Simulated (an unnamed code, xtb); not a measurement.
Molecule: GaCl2 (charge 0, doublet). It need not be the lowest isomer of its formula. SMILES: [Cl][Ga][Cl]

Atoms: Ga1, Cl2, Cl3. Bonds: Ga1-Cl2, Ga1-Cl3.

Optimised bond lengths (Å) and angles (degrees) at several levels: GFN2-xTB with xtb; SVWN5/def2-TZVP with the unnamed code; r2SCAN/def2-TZVP with the unnamed code; PBE0/def2-TZVP with the unnamed code; MP2/def2-TZVP with the unnamed code.

| coordinate | GFN2-xTB | SVWN5/def2-TZVP | r2SCAN/def2-TZVP | PBE0/def2-TZVP | MP2/def2-TZVP |
|---|---|---|---|---|---|
| Ga1-Cl2 | 2.170 | [?] | 2.157 | 2.160 | 2.165 |
| Cl2-Ga1-Cl3 | 119.9 | [?] | 118.3 | 119.1 | 117.8 |

Question: What belongs in the gaps?

Answer: 
- Ga1-Cl2, SVWN5/def2-TZVP: 2.146
- Cl2-Ga1-Cl3, SVWN5/def2-TZVP: 119.4
